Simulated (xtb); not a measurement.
xtb input (GFN-FF):

```bash
xtb mol.xyz --gfnff --opt tight --chrg 0 --uhf 0
```
mol.xyz:
```
2

Sn    -0.00000000    -0.00000000    -0.94972023
Se     0.00000000     0.00000000     1.39664740
```

End of the output:

```
         :::::::::::::::::::::::::::::::::::::::::::::::::::::
         ::                     SUMMARY                     ::
         :::::::::::::::::::::::::::::::::::::::::::::::::::::
         :: total energy              -0.067755098425 Eh    ::
         :: gradient norm              0.000003045749 Eh/a0 ::
         ::.................................................::
         :: bond energy               -0.067615908159 Eh    ::
         :: angle energy               0.000000000000 Eh    ::
         :: torsion energy             0.000000000000 Eh    ::
         :: repulsion energy           0.020120287241 Eh    ::
         :: electrostat energy        -0.019547595822 Eh    ::
         :: dispersion energy         -0.000711881684 Eh    ::
         :: HB energy                  0.000000000000 Eh    ::
         :: XB energy                  0.000000000000 Eh    ::
         :: bonded atm energy          0.000000000000 Eh    ::
         :: external energy            0.000000000000 Eh    ::
         :: add. restraining           0.000000000000 Eh    ::
         :: total charge               0.000000000000 e     ::
         :::::::::::::::::::::::::::::::::::::::::::::::::::::

           -------------------------------------------------
          |                Property Printout                |
           -------------------------------------------------

molecular dipole:
                 x           y           z       tot (Debye)
 q only:        0.000       0.000      -1.170       2.975
           -------------------------------------------------
          |                Geometry Summary                 |
           -------------------------------------------------

      molecular mass/u    :      197.6695011
   center of mass at/Å    :        0.0000000      -0.0000000      -0.0164851
  moments of inertia/u·Å² :        0.1076324E-48   0.2700461E+03   0.2700461E+03
rotational constants/cm⁻¹ :        0.1566223E+51   0.6242502E-01   0.6242502E-01

 * 1 selected distances

     #   Z          #   Z                                           value/Å
     0   0          0   0                                         0.0000000 (max)

 * 0 distinct bonds (by element types)

   Z      Z             #   av. dist./Å        max./Å        min./Å

optimized geometry written to: xtbopt.xyz

           -------------------------------------------------
          | TOTAL ENERGY               -0.067755098425 Eh   |
          | GRADIENT NORM               0.000003045749 Eh/α |
           -------------------------------------------------
########################################################################
[WARNING] Runtime exception occurred
-1- gfnff_setup: Could not read topology file.
########################################################################

------------------------------------------------------------------------
------------------------------------------------------------------------
 total:
 SCF:
 ANC optimizer:
```
